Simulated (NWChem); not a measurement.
System: GaNH₅F; SMILES of its parts N.[F][GaH2]

NWChem printed, in part:

```
             Northwest Computational Chemistry Package (NWChem) 7.3.0
             --------------------------------------------------------

                             Geometry "geometry" -> ""
                             -------------------------

 Output coordinates in angstroms (scale by  1.889725989 to convert to a.u.)

  No.       Tag          Charge          X              Y              Z
 ---- ---------------- ---------- -------------- -------------- --------------
    1 Ga                  31.0000    -0.43527000     0.28115500    -0.00105200
    2 H                    1.0000    -0.85740200     0.54143100     1.50004400
    3 H                    1.0000    -1.38906500     0.29238200    -1.26175300
    4 F                    9.0000     1.24535200     0.80964500    -0.37224900
    5 N                    7.0000     0.30733800    -1.74857400     0.03900800
    6 H                    1.0000     1.28812700    -1.55200400    -0.16779100
    7 H                    1.0000    -0.06470800    -2.36430600    -0.68194800
    8 H                    1.0000     0.24814600    -2.21776100     0.94105000

 Effective nuclear repulsion energy (a.u.)     210.0164838318

  xc_inp: hfexch multiplicative factor not found.
                              NWChem Property Module
                              ----------------------

  itol2e modified to match energy
  convergence criterion.

                                 NWChem DFT Module
                                 -----------------

 Summary of "ao basis" -> "ao basis" (spherical)
 ------------------------------------------------------------------------------
       Tag                 Description            Shells   Functions and Types
 ---------------- ------------------------------  ------  ---------------------
 Ga                         cc-pvtz                 15       43   6s5p3d1f
 H                          cc-pvtz                  6       14   3s2p1d
 F                          cc-pvtz                 10       30   4s3p2d1f
 N                          cc-pvtz                 10       30   4s3p2d1f

  itol2e modified to match energy
  convergence criterion.

            General Information
            -------------------
          SCF calculation type: DFT
          Wavefunction type:  closed shell.
          No. of atoms     :     8
          No. of electrons :    52
           Alpha electrons :    26
            Beta electrons :    26
          Charge           :     0
          Spin multiplicity:     1
          Use of symmetry is: off; symmetry adaption is: off
          Maximum number of iterations: 150
          AO basis - number of functions:   173
                     number of shells:    65
          Convergence on energy requested:  1.00D-07
          Convergence on density requested:  1.00D-05
          Convergence on gradient requested:  5.00D-04

              XC Information
              --------------
                     Hartree-Fock (Exact) Exchange  1.000

      Superposition of Atomic Density Guess
      -------------------------------------

 Sum of atomic energies:       -2079.48369794

      Non-variational initial energy
      ------------------------------

 Total energy =   -2080.174897
 1-e energy   =   -3318.692160
 2-e energy   =    1028.500779
 HOMO         =      -0.349804
 LUMO         =       0.033932

------------------------------------------------------------
EAF file 0: "./job.aoints.0" size=410517504 bytes
------------------------------------------------------------
               write      read    awrite     aread      wait
               -----      ----    ------     -----      ----
     calls:      783         0         0         0         0
   data(b): 4.11e+08  0.00e+00  0.00e+00  0.00e+00
   time(s): 0.00e+00  0.00e+00  0.00e+00  0.00e+00  0.00e+00
rate(mb/s): 0.00e+00  0.00e+00
------------------------------------------------------------

   convergence    iter        energy       DeltaE   RMS-Dens  Diis-err
 ---------------- ----- ----------------- --------- --------- ---------
 d= 0,ls=0.0,diis     1  -2080.1374537089 -2.29D+03  3.05D-03  6.39D-01
 d= 0,ls=0.0,diis     2  -2080.1894417767 -5.20D-02  1.08D-03  3.17D-01
 d= 0,ls=0.0,diis     3  -2080.2104503641 -2.10D-02  3.48D-04  3.22D-03
 d= 0,ls=0.0,diis     4  -2080.2111804628 -7.30D-04  7.52D-05  1.66D-04
 d= 0,ls=0.0,diis     5  -2080.2112130285 -3.26D-05  2.03D-05  2.43D-05
  Resetting Diis
 d= 0,ls=0.0,diis     6  -2080.2112163053 -3.28D-06  7.25D-06  1.39D-06
 d= 0,ls=0.0,diis     7  -2080.2112166574 -3.52D-07  1.63D-06  1.06D-07
 d= 0,ls=0.0,diis     8  -2080.2112166849 -2.76D-08  8.58D-07  2.35D-08

         Total DFT energy =    -2080.211216684942
      One electron energy =    -3322.441321090446
           Coulomb energy =     1124.355917422652
    Exchange-Corr. energy =      -92.142296848953
 Nuclear repulsion energy =      210.016483831806

 Numeric. integr. density =        0.000000000000

                       DFT Final Molecular Orbital Analysis
                       ------------------------------------

 Vector   24  Occ=2.000000D+00  E=-5.379553D-01
              MO Center=  7.5D-01,  6.8D-02, -2.1D-01, r^2= 2.5D+00
   Bfn.  Coefficient  Atom+Function         Bfn.  Coefficient  Atom+Function
  ----- ------------  ---------------      ----- ------------  ---------------
    80      0.320344  4 F  py                77      0.260632  4 F  py
    83      0.259033  4 F  py               110      0.197488  5 N  py
    79      0.166703  4 F  px               107      0.149894  5 N  py
   113      0.140942  5 N  py                76      0.134807  4 F  px
    82      0.124958  4 F  px               105      0.110848  5 N  s

 Vector   25  Occ=2.000000D+00  E=-4.685399D-01
              MO Center= -5.7D-01,  4.2D-03,  5.0D-02, r^2= 3.3D+00
   Bfn.  Coefficient  Atom+Function         Bfn.  Coefficient  Atom+Function
  ----- ------------  ---------------      ----- ------------  ---------------
     5      0.204885  1 Ga s                 16     -0.179057  1 Ga px
    45      0.172434  2 H  s                 59      0.172434  3 H  s
   110     -0.172564  5 N  py               105     -0.151348  5 N  s
     4     -0.148837  1 Ga s                113     -0.144704  5 N  py
    79      0.136366  4 F  px                46      0.132976  2 H  s

 Vector   26  Occ=2.000000D+00  E=-4.065538D-01
              MO Center= -9.0D-01,  3.8D-01,  7.9D-02, r^2= 2.8D+00
   Bfn.  Coefficient  Atom+Function         Bfn.  Coefficient  Atom+Function
  ----- ------------  ---------------      ----- ------------  ---------------
    18      0.290409  1 Ga pz                45      0.229754  2 H  s
    59     -0.229753  3 H  s                 46      0.213564  2 H  s
    60     -0.213563  3 H  s                 15      0.163509  1 Ga pz
    44      0.131290  2 H  s                 58     -0.131290  3 H  s
    25     -0.101730  1 Ga d  1              81     -0.098780  4 F  pz

 Vector   27  Occ=0.000000D+00  E= 9.332590D-02
              MO Center= -1.8D-01, -1.5D+00,  1.2D-01, r^2= 6.6D+00
   Bfn.  Coefficient  Atom+Function         Bfn.  Coefficient  Atom+Function
  ----- ------------  ---------------      ----- ------------  ---------------
   105      2.095658  5 N  s                148     -0.744279  7 H  s
   162     -0.744197  8 H  s                 20      0.594334  1 Ga py
   147     -0.342818  7 H  s                161     -0.342819  8 H  s
   113     -0.316343  5 N  py                 5      0.251541  1 Ga s
   133     -0.235037  6 H  s                134     -0.215239  6 H  s

[...]

          -----------------------
          Electric field gradient
          -----------------------

 1 a.u. = 0.324123 10**(16) esu/cm**3  ( or statvolts/cm**2 ) = 0.97174 10**(22) v/m**2

 ------------------------------------------------------------
   Atom      X         Y         Z
 ------------------------------------------------------------
    1 Ga  -0.82254   0.53131  -0.00199
 ------------------------------------------------------------

 Electric field gradient in molecular frame (a.u.)
         XX             YY             ZZ             XY             XZ             YZ
 ------------------------------------------------------------------------------------------
        0.233850      -1.992850       1.759000       0.111169       0.300344       0.324783

 Principal components (a.u.) and orientation
 of principal axis w.r.t. absolute frame                      Asymmetry parameter eta
 --------------------------------------------------------------------------------------
       -2.023997       1.846106       0.177891                       0.824218

       -0.038062       0.188298       0.981374
        0.995866       0.088206       0.021700
       -0.082477       0.978143      -0.190877

 ------------------------------------------------------------
   Atom      X         Y         Z
 ------------------------------------------------------------
    2 H   -1.62025   1.02316   2.83467
 ------------------------------------------------------------

 Electric field gradient in molecular frame (a.u.)
         XX             YY             ZZ             XY             XZ             YZ
 ------------------------------------------------------------------------------------------
        0.043632       0.048212      -0.091844       0.007558       0.042320      -0.024651

 Principal components (a.u.) and orientation
 of principal axis w.r.t. absolute frame                      Asymmetry parameter eta
 --------------------------------------------------------------------------------------
       -0.108225       0.055830       0.052396                       0.031731

       -0.272385       0.958241      -0.087062
        0.162598       0.135023       0.977410
        0.948350       0.252075      -0.192587

 ------------------------------------------------------------
   Atom      X         Y         Z
 ------------------------------------------------------------
    3 H   -2.62495   0.55252  -2.38437
 ------------------------------------------------------------

 Electric field gradient in molecular frame (a.u.)
         XX             YY             ZZ             XY             XZ             YZ
 ------------------------------------------------------------------------------------------
       -0.004784       0.052403      -0.047619       0.000691      -0.079175       0.000578

 Principal components (a.u.) and orientation
 of principal axis w.r.t. absolute frame                      Asymmetry parameter eta
 --------------------------------------------------------------------------------------
       -0.108227       0.055831       0.052396                       0.031731

        0.607812       0.792949      -0.042387
       -0.005474       0.057561       0.998327
        0.794062      -0.606563       0.039326

 ------------------------------------------------------------
   Atom      X         Y         Z
 ------------------------------------------------------------
    4 F    2.35337   1.53001  -0.70345
 ------------------------------------------------------------

 Electric field gradient in molecular frame (a.u.)
         XX             YY             ZZ             XY             XZ             YZ
 ------------------------------------------------------------------------------------------
       -0.854304       0.344254       0.510050      -0.291150       0.301424       0.076856

 Principal components (a.u.) and orientation
 of principal axis w.r.t. absolute frame                      Asymmetry parameter eta
 --------------------------------------------------------------------------------------
       -0.985934       0.575010       0.410924                       0.166426

        0.953904       0.188316      -0.233676
        0.220549       0.088179       0.971382
       -0.203532       0.978142      -0.042582

 ------------------------------------------------------------
   Atom      X         Y         Z
 ------------------------------------------------------------
    5 N    0.58078  -3.30433   0.07371
 ------------------------------------------------------------

 Electric field gradient in molecular frame (a.u.)
         XX             YY             ZZ             XY             XZ             YZ
 ------------------------------------------------------------------------------------------
       -0.035918       0.402133      -0.366215      -0.444389      -0.024166       0.015993

 Principal components (a.u.) and orientation
 of principal axis w.r.t. absolute frame                      Asymmetry parameter eta
 --------------------------------------------------------------------------------------
        0.679204      -0.369430      -0.309774                       0.087832

       -0.528255       0.188579       0.827880
        0.848712       0.088339       0.521425
        0.025195       0.978077      -0.206715

 ------------------------------------------------------------
   Atom      X         Y         Z
 ------------------------------------------------------------
    6 H    2.43421  -2.93286  -0.31708
 ------------------------------------------------------------

 Electric field gradient in molecular frame (a.u.)
         XX             YY             ZZ             XY             XZ             YZ
 ------------------------------------------------------------------------------------------
       -0.317877       0.179626       0.138250      -0.100479       0.101056       0.017536

 Principal components (a.u.) and orientation
 of principal axis w.r.t. absolute frame                      Asymmetry parameter eta
 --------------------------------------------------------------------------------------
       -0.358570       0.199256       0.159313                       0.111395

        0.961512      -0.199862       0.188546
        0.186097       0.978559       0.088268
       -0.202145      -0.049783       0.978090

 ------------------------------------------------------------
   Atom      X         Y         Z
 ------------------------------------------------------------
    7 H   -0.12228  -4.46789  -1.28869
 ------------------------------------------------------------

 Electric field gradient in molecular frame (a.u.)
         XX             YY             ZZ             XY             XZ             YZ
 ------------------------------------------------------------------------------------------
        0.111158      -0.008248      -0.102910      -0.139957      -0.139043      -0.236112

 Principal components (a.u.) and orientation
 of principal axis w.r.t. absolute frame                      Asymmetry parameter eta
 --------------------------------------------------------------------------------------
       -0.375628       0.206643       0.168986                       0.100251

        0.374362       0.700884       0.607136
        0.598058      -0.682868       0.419546
        0.708647       0.206041      -0.674809

 ------------------------------------------------------------
   Atom      X         Y         Z
 ------------------------------------------------------------
    8 H    0.46893  -4.19096   1.77833
 ------------------------------------------------------------

 Electric field gradient in molecular frame (a.u.)
         XX             YY             ZZ             XY             XZ             YZ
 ------------------------------------------------------------------------------------------
        0.180038       0.076942      -0.256980      -0.032889       0.024769       0.228684

 Principal components (a.u.) and orientation
 of principal axis w.r.t. absolute frame                      Asymmetry parameter eta
 --------------------------------------------------------------------------------------
       -0.375630       0.206643       0.168986                       0.100251

       -0.066472      -0.597817       0.798872
       -0.453839       0.731143       0.509372
        0.888601       0.328700       0.319913
```

Level: Hartree-Fock/cc-pVTZ. The geometry was optimised at B3LYP/6-31G* (spherical d). NWChem prints the field gradient with the sign opposite to the second derivative of the potential.

Task: Reconstruct the input file.

Result: This is not unique; one that fits is the input that was run:
```
start job
memory heap 200 mb stack 900 mb global 1100 mb
geometry units angstroms noautosym nocenter noautoz
  Ga    -0.435270     0.281155    -0.001052
  H     -0.857402     0.541431     1.500044
  H     -1.389065     0.292382    -1.261753
  F      1.245352     0.809645    -0.372249
  N      0.307338    -1.748574     0.039008
  H      1.288127    -1.552004    -0.167791
  H     -0.064708    -2.364306    -0.681948
  H      0.248146    -2.217761     0.941050
end
basis spherical
  * library cc-pvtz
end
dft
  xc hfexch
  iterations 150
  semidirect filesize 400000000
end
property
  efieldgrad
end
task dft property
```
